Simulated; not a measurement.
Reactions of `BCC(O)[SiH3]`.

Program: an electronic-structure code. Geometries: PBE0-D4/def2-TZVP. ΔE: electronic, gas phase. CCSD(T)/CBS adds triple-zeta CCSD(T) − MP2 to the extrapolated MP2 energy (def2 sets, frozen cores). This one scheme is used for every species. DFT in def2-TZVPP. Triplets are unrestricted, without spin–orbit coupling. For Ga, Ge outer-core shells are correlated without core-valence functions, which leaves a few kJ/mol of doubt a bond. Scalar relativity is left out up to krypton. Each species was taken in one conformer, which may not be the lowest.

```tsv
reaction	PBE-D4 (kJ/mol)	ωB97X-V (kJ/mol)	r2SCAN-D4 (kJ/mol)	CCSD(T)/CBS(def2) (kJ/mol)
`BCC(O)[SiH3]` + `[CH3][GaH2]` → `[SiH3][GaH2]` + `BCC(C)O`	-27	-23	-24	-21
`BCC(O)[SiH3]` → `BCCO` + `[SiH2]`	220	225	234	215
`BCC(O)[SiH3]` + `[CH3][Al]([SiH3])[SiH3]` → `[SiH3][Al]([SiH3])[SiH3]` + `BCC(C)O`	-12	-8	-7	-7
`BCC(O)[SiH3]` + `N[CH2][GeH3]` → `[SiH3]N[CH2][GeH3]` + `BCCO`	-59	-65	-65	-66
`BCC(O)[SiH3]` → `B[SiH2]COC`	64	66	68	72
`BCC(O)[SiH3]` → `B[SiH](C)CO`	-13	-5	-10	-6
`BCC(O)[SiH3]` + H₂ → `BCCO` + SiH₄	-37	-45	-40	-41
`BCC(O)[SiH3]` → `CCBO[SiH3]`	-314	-325	-331	-332
`BCC(O)[SiH3]` → `[CH2]` (triplet) + `BC(O)[SiH3]`	420	438	395	427
`BCC(O)[SiH3]` + BH₃ → `BCC(B)O` + SiH₄	-31	-24	-29	-22
```

Largest T1 diagnostic: 0.014, for `[SiH2]`.

Wall times of runs on species here: CCSD(T)/def2-TZVPP single point (19 runs), 0.1 s to 7.9 min each. They ran on 2 to 4 threads of various AMD EPYC, Arm Neoverse and Intel Xeon processors (where recorded), plus one NVIDIA H100 GPU for one of the runs. Some shared hosts and GPUs; development build.
